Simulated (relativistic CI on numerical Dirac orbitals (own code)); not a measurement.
**Forbidden lines of Hs102+**

These numbers are calculated, not measured: Dirac-Coulomb-Breit CI, separate exchange-only KLI orbitals for each configuration, QED by a radiative potential, unscaled Slater integrals (own radial code, finite nucleus).

Configuration list (outside the closed core 1s2): 2s2 2p2, 2s 2p3, 2p4, 2s2 2p 3s, 2s2 2p 3p, 2s2 2p 3d, 2p3 3s, 2p3 3p, 2s 2p2 3s, 2p3 3d, 2s 2p2 3p, 2s2 2p 4s, 2s2 2p 4p, 2s 2p2 3d, 2s2 2p 4d, 2s2 3s2, 2s2 2p 4f, 2s2 3s 3p, 2s2 3s 3d, 2s2 2p 5s, 2s2 3p2, 2s2 2p 5p, 2s2 2p 5d, 2s2 2p 5f, 2s2 2p 5g, 2s2 3p 3d, 2s2 3d2, 2s 2p 3s2, 2s 2p2 4s, 2s 2p2 4p, 2s 2p 3s 3p, 2s 2p2 4d, 2s 2p2 4f, 2s 2p 3s 3d, 2s 2p 3p2, 2s 2p 3p 3d. Levels of other configurations are missing.

| λ vac (nm) | Lower | Upper | Type | A (s⁻¹) | gf | Branching (%) |
| --- | --- | --- | --- | --- | --- | --- |
| 0.02995 | 2s2 2p2 3P_0 [1] | 2s2 2p 5f 3F_2 [171] | E2 | 4.35e+13 | 2.93e-03 | 4.5 |
| 0.03233 | 2s2 2p2 3P_0 [1] | 2s 2p2 4d 3D_2 [86] | E2 | 3.10e+13 | 2.43e-03 | 3.0 |
| 0.03255 | 2s2 2p2 3P_0 [1] | 2s2 2p 4f 3F_2 [79] | E2 | 5.76e+13 | 4.58e-03 | 3.3 |
| 0.03839 | 2s2 2p2 3P_1 [2] | 2s2 2p 5f 3D_3 [174] | E2 | 3.53e+13 | 5.46e-03 | 3.9 |
| 0.03840 | 2s2 2p2 1D_2 [3] | 2s2 2p 5f 3G_4 [173] | E2 | 4.13e+13 | 8.21e-03 | 4.6 |
| 0.03915 | 2s2 2p2 3P_1 [2] | 2s 2p2 3d 3D_3 [156] | E2 | 1.02e+14 | 1.64e-02 | 4.0 |
| 0.03917 | 2s2 2p2 1D_2 [3] | 2s 2p2 3d 3F_4 [154] | E2 | 1.11e+14 | 2.29e-02 | 3.3 |
| 0.03920 | 2s 2p3 3P°_2 [4] | 2p3 3d 3F°_4 [165] | E2 | 1.59e+14 | 3.29e-02 | 20.9 |
| 0.03927 | 2s2 2p2 1D_2 [3] | 2s 2p2 3d 1P_1 [149] | E2 | 1.71e+14 | 1.19e-02 | 2.3 |
| 0.03928 | 2s2 2p2 1D_2 [3] | 2s 2p2 3d 3P_0 [148] | E2 | 1.63e+14 | 3.76e-03 | 2.4 |
| 0.03931 | 2s2 2p2 3P_1 [2] | 2s 2p2 3d 3D_1 [143] | E2 | 1.58e+14 | 1.09e-02 | 2.3 |
| 0.03932 | 2s2 2p2 1D_2 [3] | 2s 2p2 3d 1D_2 [146] | E2 | 1.31e+14 | 1.51e-02 | 2.5 |
| 0.03935 | 2s2 2p2 3P_0 [1] | 2s 2p2 3d 3D_2 [39] | E2 | 1.98e+14 | 2.29e-02 | 2.6 |
| 0.03986 | 2s2 2p2 3P_1 [2] | 2s 2p2 3d 3D_1 [125] | E2 | 9.60e+13 | 6.86e-03 | 2.0 |
| 0.03987 | 2s 2p3 3P°_2 [4] | 2p3 3d 3P°_0 [155] | E2 | 1.59e+14 | 3.78e-03 | 17.7 |
| 0.03988 | 2s2 2p2 3P_1 [2] | 2s 2p2 3d 3F_2 [123] | E2 | 4.77e+13 | 5.68e-03 | 2.1 |
| 0.03989 | 2s 2p3 3P°_2 [4] | 2p3 3d 3D°_1 [153] | E2 | 1.44e+14 | 1.03e-02 | 4.8 |
| 0.03989 | 2s2 2p2 1D_2 [3] | 2s 2p2 3d 3G_3 [124] | E2 | 4.49e+13 | 7.49e-03 | 3.0 |
| 0.03990 | 2s 2p3 3P°_2 [4] | 2p3 3d 3F°_3 [152] | E2 | 6.77e+13 | 1.13e-02 | 5.4 |
| 0.03991 | 2s 2p3 3P°_2 [4] | 2p3 3d 3D°_2 [151] | E2 | 1.08e+14 | 1.29e-02 | 6.1 |
| 0.04008 | 2s2 2p2 1D_2 [3] | 2s 2p2 3d 3G_4 [113] | E2 | 1.16e+14 | 2.52e-02 | 21.9 |
| 0.04010 | 2s2 2p2 3P_1 [2] | 2s 2p2 3d 5F_3 [110] | E2 | 8.20e+13 | 1.38e-02 | 3.3 |
| 0.04010 | 2s 2p3 1P°_1 [5] | 2p3 3d 3F°_3 [152] | E2 | 8.98e+13 | 1.52e-02 | 7.1 |
| 0.04011 | 2s2 2p2 3P_0 [1] | 2s 2p2 3d 3D_2 [35] | E2 | 1.19e+14 | 1.43e-02 | 8.2 |
| 0.04012 | 2s 2p3 1P°_1 [5] | 2p3 3d 3D°_2 [151] | E2 | 4.99e+13 | 6.03e-03 | 2.8 |
| 0.04099 | 2s 2p3 3P°_2 [4] | 2s 2p2 3p 3F°_4 [103] | E2 | 1.44e+13 | 3.27e-03 | 11.8 |
| 0.04270 | 2s2 2p2 3P_1 [2] | 2s2 2p 4f 3D_3 [81] | E2 | 5.68e+13 | 1.09e-02 | 3.5 |
| 0.04272 | 2s2 2p2 1D_2 [3] | 2s2 2p 4f 3G_4 [80] | E2 | 6.60e+13 | 1.62e-02 | 4.1 |
| 0.04276 | 2s 2p3 3P°_2 [4] | 2s 2p2 4f 3F°_4 [91] | E2 | 6.64e+13 | 1.64e-02 | 4.1 |
| 0.04299 | 2s 2p3 1P°_1 [5] | 2s 2p2 4f 3F°_3 [92] | E2 | 5.43e+13 | 1.05e-02 | 3.4 |

Terms are leading LS components. Brackets give the number of a level in order of energy, since labels repeat. The list gives strong lines, with weight on those to low levels, among the lowest 228 of 791 levels, so that lines to higher ones, which can be the strongest, are missing. Levels whose partners in the same complex of configurations lie outside the list can be far off, and so can their lines. Rates are taken at the computed energies, electric ones in the length gauge.

At this charge energies of transitions that change n are usually good to better than 1 %, and those within a shell (Δn = 0) to a few per cent.

LS names give the leading component of a level, which can be under half, so a name can repeat, a term be missing and a line seem to break the LS rules.

Cost: the run behind this took 3.7 s of wall time on one thread (processor not recorded).
